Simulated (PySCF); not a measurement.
Steps of a relaxation of [Y(OCH3)2]+

[Y(OCH3)2]+ (singlet; a saddle point, relaxed within its symmetry). PySCF 2.14.0, RKS PBE0, Y def2-SVP with ECP28, O def2-SVP, C def2-SVP, H def2-SVP; non-relativistic Hamiltonian with scalar-relativistic core potentials where named; density fitting; no spin-orbit coupling. Origin of the start: template. Columns: position (Å) and force (eV/Å). Energies are counted from the last step; some of the 14 steps are shown. Forces carry noise of the integration grid, about 0.01 to 0.03 eV/Å.

Run from Python with OMP_NUM_THREADS=2. Where DIIS fails, smearing, a level shift and second-order steps follow.
It took 55 s on 2 threads of Arm Neoverse V2, on a shared host, from the converged density of the start.

```xyz
11
step 0  E = 0.245 eV
Y     0.0000    0.0000   -0.4591     0.00    0.00    1.18
O     1.8401    0.0000    0.3644    -1.29    0.00   -0.67
C     3.1271    0.0000    0.9404    -0.80    0.00   -0.20
H     3.8785    0.0000    0.1508     0.33    0.00   -0.22
H     3.2488    0.8900    1.5578     0.15    0.27    0.25
H     3.2488   -0.8900    1.5578     0.15   -0.27    0.25
O    -1.8401    0.0000    0.3644     1.29    0.00   -0.67
C    -3.1271    0.0000    0.9404     0.80    0.00   -0.20
H    -3.8785    0.0000    0.1508    -0.33    0.00   -0.22
H    -3.2488   -0.8900    1.5578    -0.15   -0.27    0.25
H    -3.2488    0.8900    1.5578    -0.15    0.27    0.25
```

```xyz
11
step 4  E = 0.058 eV
Y     0.0000    0.0000   -0.6576     0.00    0.00   -0.35
O     1.7211    0.0000    0.2456     0.10    0.00    0.09
C     2.9262    0.0000    0.9618     0.12    0.00    0.00
H     3.7786    0.0000    0.2588    -0.06    0.00    0.10
H     2.9995    0.8933    1.6023    -0.02   -0.01   -0.01
H     2.9995   -0.8933    1.6023    -0.02    0.01   -0.01
O    -1.7211    0.0000    0.2456    -0.10    0.00    0.09
C    -2.9262    0.0000    0.9618    -0.12    0.00    0.00
H    -3.7786    0.0000    0.2588     0.06    0.00    0.10
H    -2.9995   -0.8933    1.6023     0.02    0.01   -0.01
H    -2.9995    0.8933    1.6023     0.02   -0.01   -0.01
```

```xyz
11
step 9  E = 0.003 eV
Y     0.0000    0.0000   -1.0010     0.00    0.00   -0.14
O     1.6204    0.0000    0.0574     0.10    0.00    0.00
C     2.6545    0.0000    1.0035     0.05    0.00    0.03
H     3.6307    0.0000    0.4946     0.02    0.00    0.01
H     2.5922    0.8936    1.6434    -0.01    0.01    0.01
H     2.5922   -0.8936    1.6434    -0.01   -0.01    0.01
O    -1.6204    0.0000    0.0574    -0.10    0.00    0.00
C    -2.6545    0.0000    1.0035    -0.05    0.00    0.03
H    -3.6307    0.0000    0.4946    -0.02    0.00    0.01
H    -2.5922   -0.8936    1.6434     0.01   -0.01    0.01
H    -2.5922    0.8936    1.6434     0.01    0.01    0.01
```

Task: Where does the relaxation end?

Result: It converges at step 13 in C2v:
```xyz
11
step 13  E = 0
Y     0.0000    0.0000   -1.0388
O     1.6256    0.0000    0.0220
C     2.6245    0.0000    1.0084
H     3.6205    0.0000    0.5392
H     2.5363    0.8937    1.6458
H     2.5363   -0.8937    1.6458
O    -1.6256    0.0000    0.0220
C    -2.6245    0.0000    1.0084
H    -3.6205    0.0000    0.5392
H    -2.5363   -0.8937    1.6458
H    -2.5363    0.8937    1.6458
```

Task: How did the contacts change?

Result: 
| contact | start (Å) | end (Å) |
| --- | --- | --- |
| Y1–O2 (OCH3) | 2.016 | 1.941 |
| Y1–O7 (OCH3) | 2.016 | 1.941 |
